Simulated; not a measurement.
Coulomb parameter of the 5f shell of the fermium ion Fm3+ in the model configuration [Rn] 5f10 7s1, as a second difference U = [E(n + 0.5) + E(n - 0.5) - 2 E(n)] / (0.5)^2 with all orbitals relaxed. "Bare": the charge of the atom changes with n. "Screened": the 7s shell takes up the change at fixed total charge, which measures U(5f,5f) + U(7s,7s) - 2 U(5f,7s). Calculated with a radial shooting solver on a logarithmic mesh with Libxc functionals: scalar-relativistic Kohn-Sham, PBE, spin-unpolarised, spherical densities, finite nucleus; Fermi nuclear charge, rms radius 5.89 fm (estimated from 0.836 A^(1/3) + 0.57 fm).

| case | configuration | E - E(n) (eV) |
|---|---|---|
| start | [Rn] 5f10 7s1 | 0.000 |
| bare +0.5 | [Rn] 5f10.5 7s1 | -18.864 |
| bare -0.5 | [Rn] 5f9.5 7s1 | 23.005 |
| screened +0.5 | [Rn] 5f10.5 7s0.5 | -6.981 |
| screened -0.5 | [Rn] 5f9.5 7s1.5 | 8.258 |

U(bare) = 16.565 eV, U(screened by 7s) = 5.107 eV, against the Slater integral F0(5f,5f) = 24.060 eV with frozen orbitals.

Cost: 5 timed runs behind this needed 0.24 to 0.25 s of wall time each (median 0.24 s), on one thread (processor not recorded).
